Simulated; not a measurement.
Values are calculated unless marked as measured or tabulated.
Ionisation ladder of protactinium, from Pa to Pa21+. Each ion is in the ground configuration listed by NIST, and IE = E(next ion) - E(this ion). Code: a radial shooting solver on a logarithmic mesh with Libxc functionals. Model: non-relativistic Kohn-Sham, PBE, spin-polarised, spherical densities, point nucleus; open shells are filled with parallel spins first (spin-orbit coupling, left out, can overturn this in heavy ions); relativity is left out, which matters for an element this heavy.

species       configuration  IE, Delta-SCF (eV)  -e(HOMO) (eV)     HOMO
Pa         [Rn] 5f2 6d1 7s2               7.243          3.213  7s down
Pa+            [Rn] 5f2 7s2               8.377          8.646  7s down
Pa2+           [Rn] 5f2 6d1              19.210         15.240    6d up
Pa3+               [Rn] 5f2              37.689         30.539    5f up
Pa4+               [Rn] 5f1                   ?         45.039    5f up
Pa5+                   [Rn]              74.400         68.446       6p
Pa6+               [Hg] 6p5                   ?         80.392  6p down
Pa7+               [Hg] 6p4              98.643         92.521  6p down
Pa8+               [Hg] 6p3              114.67         108.16    6p up
Pa9+               [Hg] 6p2              127.78         121.21    6p up
Pa10+              [Hg] 6p1              140.96         134.36    6p up
Pa11+                  [Hg]              172.25         165.10       6s
Pa12+    [Xe] 4f14 5d10 6s1              188.16         180.85    6s up
Pa13+        [Xe] 4f14 5d10              298.44         286.10       5d
Pa14+         [Xe] 4f14 5d9              323.39         310.85  5d down
Pa15+         [Xe] 4f14 5d8              348.69         335.98  5d down
Pa16+         [Xe] 4f14 5d7              374.31         361.45  5d down
Pa17+         [Xe] 4f14 5d6                   ?         387.22  5d down
Pa18+         [Xe] 4f14 5d5              433.67         420.15    5d up
Pa19+         [Xe] 4f14 5d4                   ?         447.24    5d up
Pa20+         [Xe] 4f14 5d3              488.49         474.66    5d up
Pa21+         [Xe] 4f14 5d2              516.32         502.37    5d up

Estimate the withheld Delta-SCF values.

Answer. Pa4+: 52.758 eV (NIST 44.3); Pa6+: 86.444 eV (NIST 85); Pa17+: 400.20 eV (NIST 395); Pa19+: 460.93 eV (NIST 460).

Run times: 23 timed runs behind this needed 0.23 to 0.31 s of wall time each (median 0.25 s), on one thread (processor not recorded).
